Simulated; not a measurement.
A set of 12 reactions (isomerisation), with CCSD(T)/CBS values in kJ/mol:

```json
{"reaction": "`COC(=O)C1CC1` → `C=C(CC)C(=O)O`", "ΔE": "-74.1"}
{"reaction": "`C=C1[SiH2]S1` → `C#CS[SiH3]`", "ΔE": "62.4"}
{"reaction": "`CNB(F)[SiH3]` → `B[Si](C)(N)F`", "ΔE": "-1.1"}
{"reaction": "`OC1=CB1` → `C#CBO`", "ΔE": "-148.0"}
{"reaction": "`C1=NCCC1` → `CCCC#N`", "ΔE": "-30.9"}
{"reaction": "`[OH][SbH][NH][SiH3]` → `N[SiH2][SbH][OH]`", "ΔE": "-1.5"}
{"reaction": "`CC(F)[SiH2]F` → `C[SiH](F)CF`", "ΔE": "-41.0"}
{"reaction": "`[OH][AlH][CH2]S` → `[AlH2][O]CS`", "ΔE": "71.1"}
{"reaction": "`B[SiH](N)[SiH2]F` → `FBN([SiH3])[SiH3]`", "ΔE": "-226.4"}
{"reaction": "`C[SiH2]BBr` → `B[SiH2]CBr`", "ΔE": "161.7"}
{"reaction": "`CB(C)[SiH2]F` → `BC(F)C[SiH3]`", "ΔE": "260.2"}
{"reaction": "`O[Si]1(O[SiH3])CO1` → `O=CO[SiH2][SiH2]O`", "ΔE": "130.5"}
```

Calculated with an electronic-structure code (gas phase, PBE0-D4/def2-TZVP geometries, no zero-point term in ΔE). CCSD(T)/CBS adds triple-zeta CCSD(T) − MP2 to the extrapolated MP2 energy (def2 sets, frozen cores). Functionals use def2-TZVPP. B3LYP here is the variant with VWN-RPA as its local correlation; programs differ in this. Elements past krypton have def2 core potentials. For Br, Sb outer-core shells are correlated without core-valence functions, which leaves a few kJ/mol of doubt a bond. Scalar relativity is left out up to krypton. One conformer a species, not always the lowest. Close contacts that the SMILES don't draw, and that count in the energies: S···Al 2.54 Å in `[AlH2][O]CS`.

Question: Give the mean, mean absolute and largest difference (level minus CCSD(T)/CBS, kJ/mol) for: PBE-D4, PBE0-D4, B3LYP-D4, ωB97X-V, ωB97M-V, r2SCAN, B3LYP, SCS-MP2/def2-TZVPP, CCSD/def2-TZVPP, CCSD(T)/def2-TZVPP, HF/def2-QZVPP, MP2/def2-QZVPP, SCS-MP2/def2-QZVPP, CCSD/CBS(def2). (An estimate is asked.)

Answer: the program gave:
```csv
level,mean,mean absolute,largest
PBE-D4,5.2,17.9,-42.9
PBE0-D4,6.8,15.7,41.5
B3LYP-D4,-1.1,5.4,-22.1
ωB97X-V,3.4,10.0,30.5
ωB97M-V,1.0,6.3,20.2
r2SCAN,4.6,10.3,28.4
B3LYP,-0.7,6.2,-20.0
SCS-MP2/def2-TZVPP,-3.2,7.4,-16.7
CCSD/def2-TZVPP,-1.3,3.6,-7.0
CCSD(T)/def2-TZVPP,-1.3,4.2,9.0
HF/def2-QZVPP,-6.3,8.4,-26.8
MP2/def2-QZVPP,0.4,5.8,14.3
SCS-MP2/def2-QZVPP,-2.2,6.5,-13.4
CCSD/CBS(def2),0.1,2.3,5.2
```

The largest T1 diagnostic in the set is 0.015, for `O=CO[SiH2][SiH2]O` (customary mark 0.02).

CCSD(T)/CBS is a level of theory with its own doubt, and the functionals carry their triple-zeta basis error, so these figures describe this set and don't rank the functionals.

Wall-clock times of runs on species here (7 to 15 atoms): PBE-D4/def2-TZVPP single point (24 runs), 1.6 to 4.8 s each on 2 to 4 threads, plus one NVIDIA H100 GPU for 4 of the runs; wB97X-V/def2-TZVPP single point (24 runs), 2.7 to 14 s each on 2 to 4 threads, plus one NVIDIA H100 GPU for 4 of the runs; MP2/def2-QZVPP single point (24 runs), 3.3 to 49 s each on 2 to 4 threads, plus one NVIDIA H100 GPU for 4 of the runs; PBE0-D4/def2-TZVP vibrational analysis (13 runs), 57 s to 5.4 min each on 2 to 4 threads, plus one NVIDIA H100 GPU for 2 of the runs. They ran on various AMD EPYC, Arm Neoverse and Intel Xeon processors (where recorded). Some hosts and some GPUs were shared with other jobs. The program was a development build.
